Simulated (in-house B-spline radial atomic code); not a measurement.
Configurations of Pa V (Pa4+), with energies counted from [Rn] (5f5/2)1. All numbers are computed (Dirac-Hartree-Fock, average of each configuration as written; Fermi nucleus of rms radius 5.69952 fm) with a B-spline radial code for spherical atoms, not measured. Energies include first-order Breit, QED and recoil terms.

Occupations are held fixed; configurations that lie above the ionisation limit could autoionise.

| configuration | E - E(ref) (eV) | highest orbital | its <r> (bohr) |
| --- | --- | --- | --- |
| [Rn] (5f7/2)1 | 0.68435 | 5f7/2 | 1.383 |
| [Xe] 4f14 5d10 (5f5/2)1 6s2 (6p1/2)2 (6p3/2)3 (7f7/2)1 | 46.74 | 7f7/2 | 7.162 |
| [Xe] 4f14 5d10 (5f5/2)1 6s2 (6p1/2)1 (6p3/2)4 (8f7/2)1 | 60.204 | 8f7/2 | 10.62 |
| [Xe] 4f14 (5d3/2)3 (5d5/2)6 (5f7/2)1 6s2 6p6 9s1 | 132.95 | 9s1/2 | 8.253 |
| [Xe] 4f14 (5d3/2)4 (5d5/2)5 (5f7/2)1 6s2 6p6 (8g7/2)1 | 133.36 | 8g7/2 | 16.75 |

Problem. Order these further configurations by energy, lowest first.
A. [Rn] (9g7/2)1
B. [Xe] 4f14 (5d3/2)3 (5d5/2)6 (5f5/2)1 6s2 6p6 (7d5/2)1
C. [Xe] (4f5/2)6 (4f7/2)7 5d10 (5f5/2)1 6s2 6p6 (8d5/2)1
D. [Xe] 4f14 5d10 (5f5/2)1 6s2 (6p1/2)1 (6p3/2)4 (7d5/2)1
E. [Xe] 4f14 5d10 (5f5/2)1 6s2 (6p1/2)2 (6p3/2)3 (6g9/2)1

Solution. A (38.88 eV), E (49.447 eV), D (49.521 eV), B (126.23 eV), C (390.94 eV).

Time and hardware: 11 timed runs behind this took 1.6 to 3.6 s of wall time each (median 1.9 s), on one thread (processor not recorded).
